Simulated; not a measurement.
All-electron atom: a nucleus of charge 106.7 with 106 electrons in [Rn] 5f14 6d4 7s2. All-electron calculation, Dirac Kohn-Sham, PBE, spin-unpolarised, spherical densities, point nucleus; open shells are shared between the two j in proportion to 2j + 1. Program: a radial shooting solver on a logarithmic mesh with Libxc functionals.

Normalised radial functions P(r) = r R(r) (large component), r in bohr:

r	6d5/2
0.001027	0.0000
0.001404	0.0000
0.001918	0.0001
0.00262	0.0001
0.003579	0.0003
0.00489	0.0008
0.00668	0.0018
0.009126	0.0041
0.01247	0.0090
0.01703	0.0190
0.02327	0.0378
0.03204	0.0703
0.04378	0.1142
0.05981	0.1556
0.08171	0.1573
0.1116	0.0728
0.1525	-0.0939
0.2083	-0.2208
0.2846	-0.1323
0.3888	0.1574
0.5312	0.3378
0.7257	0.1382
0.9914	-0.3091
1.365	-0.6665
1.865	-0.7336
2.548	-0.5793
3.481	-0.3442
4.756	-0.1493
6.497	-0.0436
8.876	-0.0073

6d5/2: eigenvalue -9.287 eV, 3 radial nodes at r = 0.129, 0.332, 0.805 bohr, <r> = 2.20 bohr, 90 % of the charge inside 3.40 bohr.

Time and hardware: the calculation behind this took 0.31 s of wall time on one thread (processor not recorded).
